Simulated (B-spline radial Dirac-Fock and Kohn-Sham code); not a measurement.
# 5f7/2 photoionisation of Fm⁶⁺ near threshold

System: fermium as Fm⁶⁺, configuration [Rn] 5f8. The computed 5f7/2 threshold is 94.55 eV; without correlation, outer thresholds are uncertain by 1 to 2 eV. With an open shell the threshold is an average over the terms of the final ion.

Method: a relativistic central-field model (Hartree-Slater potential of the initial state, Latter tail, multipole expansion of the photon field, Dirac-Fock thresholds). Computed with a radial atomic solver. Interchannel coupling and autoionising resonances are not included, so magnitudes near threshold are approximate.

**Question.** How do σ and β run from threshold to 400 eV kinetic energy?

**Answer.** The cross section has a minimum of 0.042 Mb near 164 eV kinetic energy, a Cooper minimum, where a dipole matrix element changes sign; it needs a radial node in the bound orbital. It is largest at the lowest energy, 11.2 Mb. β ranges from -0.82 (at 204.6 eV) to 1.68.

```
kinetic energy (eV)  σ (Mb)      β
                1.5    11.2   0.46
                2.3    11.1   0.43
                3.7    10.8   0.40
                5.7    10.4   0.37
                9.0    9.65   0.35
               14.0    8.46   0.34
               21.9    6.69   0.36
               34.2    4.46   0.44
               53.5    2.23   0.64
               83.7   0.655   1.08
              130.9  0.0697   1.68
              204.6  0.0847  -0.82
              319.9   0.179   0.04
```

Run: 6.0 s of CPU time on 1 thread of Neoverse-V2 (shared host), peak memory 0.46 GiB.
